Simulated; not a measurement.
Family: mixed sandwiches, spin qubits among them. Gas-phase values, no solvent. Each species was relaxed from one start; no search for lower structures was made at this level. Multiplicities of some members were assumed. In the def2 sets, heavy atoms carry core potentials.

The charge on the central atom (Mulliken) from two functionals at the same geometries (r2SCAN-D4/def2-SVP), both: PBE-D3(BJ)/def2-TZVP and r2SCAN-D4/def2-TZVP.

```
species                PBE-D3(BJ)/def2-TZVP (e)
---------------------  ------------------------
CpV(C7H7) (trovacene)                      0.20
CpSc(cot)                                  0.71
CpY(cot)                                   0.84
CpFe(C6H6)                                 0.31
```

Q: What does r2SCAN-D4/def2-TZVP give for each?

A: 
- CpV(C7H7) (trovacene): 0.48
- CpSc(cot): 0.83
- CpY(cot): 0.94
- CpFe(C6H6): 0.43
Over these rows, drawn at random from the members with no instability flagged (it was tested for open shells, ions and some series alone), PBE minus r2SCAN-D4: mean -0.15 e, from -0.29 e to -0.10 e.
